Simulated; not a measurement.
`C[SiH2]NCF` + `BCS` → `BCSCF` + `C[SiH2]N`  (substitution at a C–N bond)

Program: an electronic-structure code. Geometries: PBE0-D4/def2-TZVP. ΔE: electronic, gas phase. CCSD(T)/CBS is the MP2 limit (def2-TZVPP, def2-QZVPP) plus CCSD(T) − MP2 in def2-TZVPP, frozen cores. Each species was taken in one conformer, which may not be the lowest.

```json
{"species": "`C[SiH2]NCF`", "CCSD(T)/CBS(def2) energy (Eh)": "-524.52223"}
{"species": "`BCS`", "CCSD(T)/CBS(def2) energy (Eh)": "-463.59975"}
{"species": "`BCSCF`", "CCSD(T)/CBS(def2) energy (Eh)": "-602.04148"}
{"species": "`C[SiH2]N`", "CCSD(T)/CBS(def2) energy (Eh)": "-386.08232"}
```

(1) Work out ΔE.

Largest T1 diagnostic among the species: 0.011.

## Answers

(1) ΔE = (-602.04148) + (-386.08232) − (-524.52223) − (-463.59975) = -0.00182 Eh = -4.8 kJ/mol.

Wall times of runs on species here: CCSD(T)/def2-TZVPP single point (4 runs), 23 s to 4.9 min each. They ran on 2 to 4 threads of Arm Neoverse V1 or Arm Neoverse V2 (where recorded). Some shared hosts; development build.
